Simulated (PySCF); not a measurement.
PySCF job for Al(H)2(F)(OMe2) (C2H8AlFO), SMILES COC.[F][AlH2] (of its parts, which are bonded in the computed structure), neutral, multiplicity 1, PBE/def2-TZVP. Geometry optimised at ωB97X-D3(BJ)/def2-SVP. The structure was generated by enumeration; whether it is a known compound was not checked.

```python
import numpy as np
from pyscf import gto, scf, dft, lo
from pyscf.data import radii
from pyscf.prop.polarizability import rks as pol

mol = gto.M(
    atom='''
    Al    0.26931666   -1.24729497   -0.11685059
    H     1.63582789   -1.58435288    0.62651839
    H     0.12175303   -1.44653857   -1.69377775
    F    -1.16753250   -1.48097734    0.75655700
    C     1.35836737    1.46305609   -0.48900144
    O     0.26024117    0.72167875    0.03399104
    C    -0.99788213    1.40306689    0.02947363
    H     1.47790960    2.39577618    0.08396265
    H     2.25443796    0.83936205   -0.36893607
    H     1.19556418    1.68973811   -1.55561499
    H    -1.28774855    1.65193145   -1.00486020
    H    -0.91565071    2.31938593    0.63435156
    H    -1.72025828    0.70816065    0.47363985
    ''',
    basis='def2-TZVP',
    charge=0,
    spin=0,
    max_memory=1600,
    verbose=4,
)
mf = dft.RKS(mol, xc='pbe').density_fit(auxbasis='def2-universal-jkfit')
mf.grids.level = 3
mf.conv_tol = 1e-10
mf.max_cycle = 100
mf.kernel()
mf.analyze()

# [left out here: the lines that compute and print the populations, bond orders and multipoles]
```

Program output:

```
PySCF version 2.14.0

[INPUT] verbose = 4
[INPUT] num. atoms = 13
[INPUT] num. electrons = 50
[INPUT] charge = 0
[INPUT] spin (= nelec alpha-beta = 2S) = 0
[INPUT] symmetry False subgroup None
[INPUT] Mole.unit = angstrom
[INPUT] Symbol           X                Y                Z      unit          X                Y                Z       unit  Magmom
[INPUT]  1 Al     0.269316660000  -1.247294970000  -0.116850590000 AA    0.508934728183  -2.357045889848  -0.220815612594 Bohr   0.0
[INPUT]  2 H      1.635827890000  -1.584352880000   0.626518390000 AA    3.091266699025  -2.993993027866   1.183948169103 Bohr   0.0
[INPUT]  3 H      0.121753030000  -1.446538570000  -1.693777750000 AA    0.230079881536  -2.733561725920  -3.200776063382 Bohr   0.0
[INPUT]  4 F     -1.167532500000  -1.480977340000   0.756557000000 AA   -2.206316666529  -2.798641569287   1.429685527623 Bohr   0.0
[INPUT]  5 C      1.358367370000   1.463056090000  -0.489001440000 AA    2.566942305846   2.764775314977  -0.924078796118 Bohr   0.0
[INPUT]  6 O      0.260241170000   0.721678750000   0.033991040000 AA    0.491784537636   1.363775187418   0.064233756289 Bohr   0.0
[INPUT]  7 C     -0.997882130000   1.403066890000   0.029473630000 AA   -1.885723930298   2.651412156545   0.055697088597 Bohr   0.0
[INPUT]  8 H      1.477909600000   2.395776180000   0.083962650000 AA    2.792844380866   4.527360835957   0.158666413193 Bohr   0.0
[INPUT]  9 H      2.254437960000   0.839362050000  -0.368936070000 AA    4.260270309223   1.586164393853  -0.697188129773 Bohr   0.0
[INPUT] 10 H      1.195564180000   1.689738110000  -1.555614990000 AA    2.259288864540   3.193142250140  -2.939686286368 Bohr   0.0
[INPUT] 11 H     -1.287748550000   1.651931450000  -1.004860200000 AA   -2.433492076806   3.121698017056  -1.898910571476 Bohr   0.0
[INPUT] 12 H     -0.915650710000   2.319385930000   0.634351560000 AA   -1.730329067664   4.383004184870   1.198750715091 Bohr   0.0
[INPUT] 13 H     -1.720258280000   0.708160650000   0.473639850000 AA   -3.250817012715   1.338229680694   0.895049598180 Bohr   0.0

nuclear repulsion = 246.781497886901
number of shells = 89
number of NR pGTOs = 311
number of NR cGTOs = 209
basis = def2-TZVP
ecp = {}


[settings echo left out]
init E= -498.267212553074
  HOMO = -0.310116273121762  LUMO = -0.0569940041154831  gap/eV = 6.88781
cycle= 1 E= -498.147693761541  delta_E= 0.12  |g|= 0.83  |ddm|= 2.49
  HOMO = -0.109584077150811  LUMO = -0.000196854868547802  gap/eV = 2.97658
cycle= 2 E= -497.65364346743  delta_E= 0.494  |g|= 1.93  |ddm|= 1.91
  HOMO = -0.209640443677735  LUMO = -0.0132652152199624  gap/eV = 5.34364
cycle= 3 E= -498.259486704843  delta_E= -0.606  |g|= 0.183  |ddm|=  1.5
  HOMO = -0.229113149364772  LUMO = -0.0227480166615308  gap/eV = 5.61548
cycle= 4 E= -498.264460337708  delta_E= -0.00497  |g|= 0.11  |ddm|= 0.178
  HOMO = -0.230796659367308  LUMO = -0.0195618370633358  gap/eV = 5.74799
cycle= 5 E= -498.266422665146  delta_E= -0.00196  |g|= 0.0355  |ddm|= 0.0736
  HOMO = -0.229364532323732  LUMO = -0.0192412552415776  gap/eV = 5.71775
cycle= 6 E= -498.266639453627  delta_E= -0.000217  |g|= 0.0107  |ddm|= 0.0196
  HOMO = -0.228828184041254  LUMO = -0.0195297764348449  gap/eV = 5.69530
cycle= 7 E= -498.266663151768  delta_E= -2.37e-05  |g|= 0.00211  |ddm|= 0.00641
  HOMO = -0.228767142845012  LUMO = -0.0194517907354692  gap/eV = 5.69576
cycle= 8 E= -498.266663987502  delta_E= -8.36e-07  |g|= 0.000338  |ddm|= 0.00141
  HOMO = -0.228800483122389  LUMO = -0.0194607618245072  gap/eV = 5.69642
cycle= 9 E= -498.266664012447  delta_E= -2.49e-08  |g|= 5e-05  |ddm|= 0.000308
  HOMO = -0.228803224446483  LUMO = -0.0194639444389814  gap/eV = 5.69641
cycle= 10 E= -498.266664012956  delta_E= -5.09e-10  |g|= 3.03e-05  |ddm|= 6.47e-05
  HOMO = -0.228801475483739  LUMO = -0.019463595256742  gap/eV = 5.69637
cycle= 11 E= -498.266664013152  delta_E= -1.95e-10  |g|= 7.67e-06  |ddm|= 2.16e-05
  HOMO = -0.228800853850769  LUMO = -0.0194632535291187  gap/eV = 5.69637
cycle= 12 E= -498.266664013165  delta_E= -1.3e-11  |g|= 1.19e-06  |ddm|= 6.08e-06
  HOMO = -0.228800939238685  LUMO = -0.0194632225400426  gap/eV = 5.69637
Extra cycle  E= -498.266664013166  delta_E= -9.09e-13  |g|= 1.91e-06  |ddm|= 1.94e-06
converged SCF energy = -498.266664013166
**** SCF Summaries ****
Total Energy =                        -498.266664013165610
Nuclear Repulsion Energy =             246.781497886901008
One-electron Energy =                -1178.768641730288209
Two-electron Energy =                  433.720479830221620
Two-electron Coulomb Energy =          484.870419637884424
DFT Exchange-Correlation Energy =      -51.149939807662825
HOMO-LUMO gap [eV] =                     5.696369417632170
**** MO energy ****
MO #1   energy= -55.3416207939982  occ= 2
MO #2   energy= -24.1802194147984  occ= 2
MO #3   energy= -18.8399155877169  occ= 2
MO #4   energy= -9.96909139539685  occ= 2
MO #5   energy= -9.96201837773262  occ= 2
[...]
pop of  2 H 2s            0.00125
pop of  2 H 3s            0.00141
pop of  2 H 2px           0.00013
pop of  2 H 2py           0.00014
pop of  2 H 2pz           0.00260
pop of  3 F 1s            1.99995
pop of  3 F 2s            1.84407
pop of  3 F 3s            0.00118
pop of  3 F 4s            0.00025
pop of  3 F 5s            0.00003
pop of  3 F 2px           1.87457
pop of  3 F 2py           1.90953
pop of  3 F 2pz           1.90859
pop of  3 F 3px           0.00219
pop of  3 F 3py           0.00232
pop of  3 F 3pz           0.00281
pop of  3 F 4px           0.00044
pop of  3 F 4py           0.00009
pop of  3 F 4pz           0.00020
pop of  3 F 3dxy          0.00087
pop of  3 F 3dyz          0.00038
pop of  3 F 3dz^2         0.00064
pop of  3 F 3dxz          0.00191
pop of  3 F 3dx2-y2       0.00131
pop of  3 F 4dxy          0.00014
pop of  3 F 4dyz          0.00006
pop of  3 F 4dz^2         0.00011
pop of  3 F 4dxz          0.00038
pop of  3 F 4dx2-y2       0.00025
pop of  3 F 4f-3          0.00001
pop of  3 F 4f-2          0.00002
pop of  3 F 4f-1          0.00000
pop of  3 F 4f+0          0.00002
pop of  3 F 4f+1          0.00003
pop of  3 F 4f+2          0.00004
pop of  3 F 4f+3          0.00002
pop of  4 C 1s            1.99985
pop of  4 C 2s            1.03187
pop of  4 C 3s            0.00274
pop of  4 C 4s            0.00108
pop of  4 C 5s            0.00008
pop of  4 C 2px           0.92212
pop of  4 C 2py           1.05760
pop of  4 C 2pz           1.10366
pop of  4 C 3px           0.00433
pop of  4 C 3py           0.00300
pop of  4 C 3pz           0.00400
pop of  4 C 4px           0.00039
pop of  4 C 4py           0.00042
pop of  4 C 4pz           0.00030
pop of  4 C 3dxy          0.00197
pop of  4 C 3dyz          0.00153
pop of  4 C 3dz^2         0.00210
pop of  4 C 3dxz          0.00172
pop of  4 C 3dx2-y2       0.00099
pop of  4 C 4dxy          0.00019
pop of  4 C 4dyz          0.00012
pop of  4 C 4dz^2         0.00012
pop of  4 C 4dxz          0.00003
pop of  4 C 4dx2-y2       0.00022
pop of  4 C 4f-3          0.00061
pop of  4 C 4f-2          0.00010
pop of  4 C 4f-1          0.00032
pop of  4 C 4f+0          0.00077
pop of  4 C 4f+1          0.00014
pop of  4 C 4f+2          0.00007
pop of  4 C 4f+3          0.00005
pop of  5 O 1s            1.99993
pop of  5 O 2s            1.54988
pop of  5 O 3s            0.00262
pop of  5 O 4s            0.00045
pop of  5 O 5s            0.00008
pop of  5 O 2px           1.29678
pop of  5 O 2py           1.57107
pop of  5 O 2pz           1.84291
pop of  5 O 3px           0.00289
pop of  5 O 3py           0.00130
pop of  5 O 3pz           0.00402
pop of  5 O 4px           0.00010
pop of  5 O 4py           0.00065
pop of  5 O 4pz           0.00029
pop of  5 O 3dxy          0.00161
pop of  5 O 3dyz          0.00103
pop of  5 O 3dz^2         0.00130
pop of  5 O 3dxz          0.00081
pop of  5 O 3dx2-y2       0.00037
pop of  5 O 4dxy          0.00005
pop of  5 O 4dyz          0.00007
pop of  5 O 4dz^2         0.00011
pop of  5 O 4dxz          0.00006
pop of  5 O 4dx2-y2       0.00007
pop of  5 O 4f-3          0.00017
pop of  5 O 4f-2          0.00006
pop of  5 O 4f-1          0.00014
pop of  5 O 4f+0          0.00020
pop of  5 O 4f+1          0.00019
pop of  5 O 4f+2          0.00004
pop of  5 O 4f+3          0.00002
pop of  6 C 1s            1.99985
pop of  6 C 2s            1.03642
pop of  6 C 3s            0.00253
pop of  6 C 4s            0.00119
pop of  6 C 5s            0.00009
pop of  6 C 2px           0.84723
pop of  6 C 2py           1.07897
pop of  6 C 2pz           1.15776
pop of  6 C 3px           0.00498
pop of  6 C 3py           0.00269
pop of  6 C 3pz           0.00355
pop of  6 C 4px           0.00048
pop of  6 C 4py           0.00049
pop of  6 C 4pz           0.00027
pop of  6 C 3dxy          0.00175
pop of  6 C 3dyz          0.00148
pop of  6 C 3dz^2         0.00172
pop of  6 C 3dxz          0.00191
pop of  6 C 3dx2-y2       0.00140
pop of  6 C 4dxy          0.00022
pop of  6 C 4dyz          0.00013
pop of  6 C 4dz^2         0.00008
pop of  6 C 4dxz          0.00011
pop of  6 C 4dx2-y2       0.00020
pop of  6 C 4f-3          0.00048
pop of  6 C 4f-2          0.00028
pop of  6 C 4f-1          0.00027
pop of  6 C 4f+0          0.00056
pop of  6 C 4f+1          0.00024
pop of  6 C 4f+2          0.00018
pop of  6 C 4f+3          0.00004
pop of  7 H 1s            0.86540
pop of  7 H 2s            0.00453
pop of  7 H 3s            0.00286
pop of  7 H 2px           0.00013
pop of  7 H 2py           0.00054
pop of  7 H 2pz           0.00024
pop of  8 H 1s            0.83986
pop of  8 H 2s            0.00460
pop of  8 H 3s            0.00305
pop of  8 H 2px           0.00061
pop of  8 H 2py           0.00024
pop of  8 H 2pz           0.00005
pop of  9 H 1s            0.86813
pop of  9 H 2s            0.00443
pop of  9 H 3s            0.00297
pop of  9 H 2px           0.00014
pop of  9 H 2py           0.00010
pop of  9 H 2pz           0.00075
pop of  10 H 1s           0.87037
pop of  10 H 2s           0.00427
pop of  10 H 3s           0.00291
pop of  10 H 2px          0.00019
pop of  10 H 2py          0.00009
pop of  10 H 2pz          0.00070
pop of  11 H 1s           0.86738
pop of  11 H 2s           0.00447
pop of  11 H 3s           0.00281
pop of  11 H 2px          0.00013
pop of  11 H 2py          0.00051
pop of  11 H 2pz          0.00028
pop of  12 H 1s           0.82454
pop of  12 H 2s           0.00545
pop of  12 H 3s           0.00349
pop of  12 H 2px          0.00043
pop of  12 H 2py          0.00043
pop of  12 H 2pz          0.00017
 [note: PySCF takes these on meta-Lowdin orbitals]
 ** Mulliken atomic charges  **
charge of    0Al =      0.66743
charge of    1H =     -0.17595
charge of    2H =     -0.18251
charge of    3F =     -0.55240
charge of    4C =     -0.14248
charge of    5O =     -0.27929
charge of    6C =     -0.14754
charge of    7H =      0.12630
charge of    8H =      0.15158
charge of    9H =      0.12347
charge of   10H =      0.12147
charge of   11H =      0.12443
charge of   12H =      0.16549
Dipole moment(X, Y, Z, Debye):  0.83484,  5.20926, -0.79553
Mulliken charges [ 0.3319 -0.137  -0.1469 -0.3708 -0.2296 -0.0989 -0.2366  0.1354  0.1644
  0.1397  0.1322  0.1312  0.1849] spin [0. 0. 0. 0. 0. 0. 0. 0. 0. 0. 0. 0. 0.]
lowdin charges [-0.1497 -0.1192 -0.1229 -0.0604 -0.3078  0.3057 -0.2982  0.1185  0.1367
  0.12    0.1189  0.1168  0.1416] spin [0. 0. 0. 0. 0. 0. 0. 0. 0. 0. 0. 0. 0.]
meta_lowdin charges [ 0.6674 -0.176  -0.1825 -0.5524 -0.1425 -0.2793 -0.1475  0.1263  0.1516
  0.1235  0.1215  0.1244  0.1655] spin [0. 0. 0. 0. 0. 0. 0. 0. 0. 0. 0. 0. 0.]
IAO charges [ 0.8373 -0.2386 -0.2446 -0.5849 -0.226  -0.299  -0.2319  0.1563  0.1808
  0.152   0.1498  0.1545  0.1942] spin [0. 0. 0. 0. 0. 0. 0. 0. 0. 0. 0. 0. 0.]
bond order Al1-H2: Mayer 0.924, Wiberg (Lowdin) 0.931
bond order Al1-H3: Mayer 0.933, Wiberg (Lowdin) 0.934
bond order Al1-F4: Mayer 1.012, Wiberg (Lowdin) 1.618
bond order Al1-C5: Mayer 0.018, Wiberg (Lowdin) 0.134
bond order Al1-O6: Mayer 0.517, Wiberg (Lowdin) 0.759
bond order C5-O6: Mayer 0.919, Wiberg (Lowdin) 1.376
bond order Al1-C7: Mayer 0.015, Wiberg (Lowdin) 0.123
bond order C5-C7: Mayer 0.015, Wiberg (Lowdin) 0.177
bond order O6-C7: Mayer 0.905, Wiberg (Lowdin) 1.355
bond order C5-H8: Mayer 0.957, Wiberg (Lowdin) 0.927
bond order C5-H9: Mayer 0.950, Wiberg (Lowdin) 0.905
bond order C5-H10: Mayer 0.960, Wiberg (Lowdin) 0.927
bond order C7-H11: Mayer 0.960, Wiberg (Lowdin) 0.927
bond order C7-H12: Mayer 0.957, Wiberg (Lowdin) 0.928
bond order C7-H13: Mayer 0.940, Wiberg (Lowdin) 0.901
dipole / D [ 0.8348  5.2093 -0.7955] traceless quadrupole (Buckingham) / D A [[ 0.7546 -0.2557 -0.5171]
 [-0.2557  3.4364 -0.0947]
 [-0.5171 -0.0947 -4.1911]]
ESP charges [ 0.7458 -0.287  -0.2924 -0.4248 -0.4387  0.0337 -0.4129  0.1885  0.1759
  0.1733  0.168   0.1724  0.1983]
Isotropic polarizability 58.963651413
Polarizability anisotropy 7.3314205101
 [note: both in bohr^3; this anisotropy uses only the diagonal elements of the tensor in these axes, so it lies below the rotationally invariant value]
```

Self-consistency was reached.

Cost: around 80 core-seconds (rough).
